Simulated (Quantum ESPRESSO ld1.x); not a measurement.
Values are calculated unless marked as measured or tabulated.
Q: Es II, configuration [Rn] 5f11 7s1 (the NIST ground configuration). Code: ld1.x of Quantum ESPRESSO 7.5. Model: Dirac Kohn-Sham, revPBE, spin-unpolarised, spherical densities, point nucleus; open shells fill j = l - 1/2 first. Some entries of the table are withheld. Estimate them.

orbital,occ.,eigenvalue (eV),<1/r> (bohr^-1)
1s1/2,2,-138981,142.0
2s1/2,2,-26709.7,(1)
2p1/2,2,-25797.5,36.29
2p3/2,4,-20240.0,24.82
3s1/2,2,-6899.19,13.12
3p1/2,2,-6487.83,12.99
3p3/2,4,-5182.50,9.940
3d3/2,4,-4557.26,9.844
3d5/2,6,-4305.01,9.283
4s1/2,2,-1834.15,5.621
4p1/2,2,-1645.50,5.497
4p3/2,4,-1292.78,4.455
4d3/2,4,-1000.93,4.282
4d5/2,6,-938.080,4.084
4f5/2,6,-553.539,3.843
4f7/2,8,-536.198,3.769
5s1/2,2,-423.640,2.543
5p1/2,2,-346.678,2.426
5p3/2,4,-256.310,2.027
5d3/2,4,-145.208,1.808
5d5/2,6,-131.842,1.728
6s1/2,2,-64.4085,1.053
6p1/2,2,-41.8317,0.9295
6p3/2,4,-28.0847,0.7534
5f5/2,6,-11.8884,(2)
5f7/2,5,-10.1113,(3)
7s1/2,1,-9.3228,0.3522
6d3/2,0,(4),0.4415
6d5/2,0,(5),0.4082
7p1/2,0,-5.8736,0.2745
7p3/2,0,-4.8506,0.2332

A: 
(1) 2s1/2 <1/r> (bohr^-1): 36.48
(2) 5f5/2 <1/r> (bohr^-1): 1.190
(3) 5f7/2 <1/r> (bohr^-1): 1.149
(4) 6d3/2 eigenvalue (eV): -6.6044
(5) 6d5/2 eigenvalue (eV): -6.0051

The run behind this took 0.95 s of wall time on one thread (processor not recorded).
